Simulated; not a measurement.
Reaction (formal exchange of groups at a Te–C bond): `FC#C[TeH]` + `BNC` → `BNC[TeH]` + `C#CF`

Calculated with an electronic-structure code (gas phase, PBE0-D4/def2-TZVP geometries, no zero-point term in ΔE). CBS: MP2 limit from def2 TZ/QZ plus the TZ coupled-cluster correction, frozen cores. This one scheme is used for every species. Functionals use def2-TZVPP. B3LYP here is the variant with VWN-RPA as its local correlation; programs differ in this. Elements past krypton have def2 core potentials. For Te outer-core shells are correlated without core-valence functions, which leaves a few kJ/mol of doubt a bond. Each species was taken in one conformer, which may not be the lowest.

```json
{"level": "B3LYP", "ΔE (kJ/mol)": "11.8"}
{"level": "SCS-MP2/def2-QZVPP", "ΔE (kJ/mol)": "10.0"}
```

(1) What does CCSD(T)/CBS give? (Best estimate.)

Largest T1 diagnostic among the species: 0.013.

Results:

(1) The calculation gave: +5.6 kJ/mol. The listed levels differ from it by 6.2, 4.4 kJ/mol.

In def2-TZVPP, CCSD(T) changes the Hartree–Fock value by −7.1 kJ/mol (the triples alone add −1.3 kJ/mol) and MP2 changes it by −7.6 kJ/mol. The D4 term adds −5.3 kJ/mol with B3LYP and −2.9 kJ/mol with PBE0; it sums over pairs of atoms, weighted by their polarisabilities, and B3LYP, whose exchange is more repulsive, gets the larger term.

CCSD(T)/CBS has its own doubt, a few kJ/mol and more with outer-core shells, so smaller differences from it don't rank the levels.

Wall-clock times of runs on species here (4 to 10 atoms): PBE0-D4/def2-TZVPP single point (4 runs), 0.85 to 6.5 s each; CCSD(T)/def2-TZVPP single point (4 runs), 9.1 s to 2.5 min each. They ran on 2 to 4 threads of various AMD EPYC and Arm Neoverse processors. The hosts were shared with other jobs. The program was a development build.
